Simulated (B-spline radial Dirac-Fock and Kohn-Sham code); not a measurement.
**The M4-N67N67 Auger spectrum of Po**

System: the free polonium atom, 1s2 2s2 2p6 3s2 3p6 3d10 4s2 4p6 4d10 4f14 5s2 5p6 5d10 6s1 6p5 (an excited configuration).

Model: relaxed Dirac-Fock hole states (ΔSCF) with Breit and QED corrections and a finite nucleus. Program: a radial finite-basis atomic code. The two-hole levels come from diagonalising the Coulomb interaction among the jj configurations; intensities are independent-particle Coulomb rates. Kinetic energies are from the vacuum level. The model has no electron correlation. Open outer shells are spectators and are not coupled to the holes.

```
kinetic energy (eV)  J  leading jj holes (weight)  leading LS term (weight)
             2375.8  0                N6N6 (0.85)                ¹S0 (0.80)
             2386.0  2                N6N6 (0.82)                ¹D2 (0.49)
             2388.7  1                N6N7 (1.00)                ³P1 (1.00)
             2389.8  6                N6N7 (0.95)                ¹I6 (0.97)
             2390.6  4                N6N6 (0.97)                ³H4 (0.59)
             2390.7  0                N7N7 (0.85)                ³P0 (0.80)
             2391.4  2                N6N7 (0.70)                ³P2 (0.54)
             2395.4  3                N6N7 (1.00)                ³F3 (1.00)
             2395.8  4                N6N7 (0.97)                ³H4 (0.36)
             2397.2  5                N6N7 (1.00)                ³H5 (1.00)
             2397.3  2                N7N7 (0.86)                ¹D2 (0.47)
             2401.2  4                N7N7 (1.00)                ³F4 (0.60)
             2402.6  6                N7N7 (0.95)                ³H6 (0.97)
```

The intensity is shared as follows: 2389.8 eV 50.6 %, 2390.6 eV 20.4 %, 2397.2 eV 11.1 %, 2395.8 eV 7.4 %, 2386.0 eV 3.8 %, 2395.4 eV 2.6 %, 2391.4 eV 1.6 %, 2402.6 eV 0.8 %, 2375.8 eV 0.8 %, 2388.7 eV 0.5 %, 2401.2 eV 0.2 %, 2397.3 eV 0.2 %, 2390.7 eV 0.0 %.

The strongest line, by its leading LS label ¹I6, lies at 2389.8 eV. The mean weight of the leading component is 0.92 in jj and 0.74 in LS coupling, so jj labels describe these levels better.

Values without a named source are computed, but for edge energies of neutral atoms, which are taken from tables.
